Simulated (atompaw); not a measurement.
## Pseudopotential generation for U: PAW (atompaw), LDA (PW92), scalar-relativistic.

- Element: uranium
- Generator: atompaw 4.2.0.5
- Type: PAW
- Functional: LDA (PW92)
- Relativity: scalar-relativistic
- Frozen core: [Xe] 4f14 5d10
- Valence charge: 14
- Reference configuration: 5f3 6s2 6p6 6d1 7s2 7p0
- Partial waves: 6s (bound): rc 2.65 bohr; 7s (bound): rc 3.00 bohr; 6p (bound): rc 2.05 bohr; 7p (bound, empty): rc 2.45 bohr; 6d (bound): rc 3.00 bohr; 6d channel at 0.85 Ry: rc 3.00 bohr; 5f (bound): rc 1.90 bohr; 5f channel at 4.35 Ry: rc 3.00 bohr
- Local potential: vpsmatchnc scheme with l = 4 at 0 Ry, radius 2.00 bohr
- Core correction: smooth core density matched at 3.00 bohr
- Augmentation charge: besselshape compensation charge, radius 2.80 bohr; PAW radius 3.00 bohr; waves and projectors: custom rrkj gramschmidtortho

All-electron outer shells of the reference configuration (LDA (PW92), scalar-relativistic, ld1.x):

| shell | level (eV) | outermost node (bohr) | outermost maximum (bohr) |
| --- | --- | --- | --- |
| 5p | -207.17 | 0.41 | 0.71 |
| 5d | -99.00 | 0.43 | 0.80 |
| 6s | -48.09 | 0.78 | 1.35 |
| 6p | -23.37 | 0.89 | 1.61 |
| 7s | -4.40 | 1.75 | 3.46 |
| 5f | -3.49 | 0.44 | 1.07 |
| 6d | -2.47 | 1.07 | 2.41 |
| 7p | -1.22 | 2.22 | 4.97 |

Is a potential produced?

No. atompaw 4.2.0.5 stopped with "atompaw: The overlap operator has at least one negative eigenvalue!": the overlap operator built from these waves and projectors is not positive definite.

Time and hardware: the atompaw run behind this lasted 9.7 s of wall time on one thread (processor not recorded).
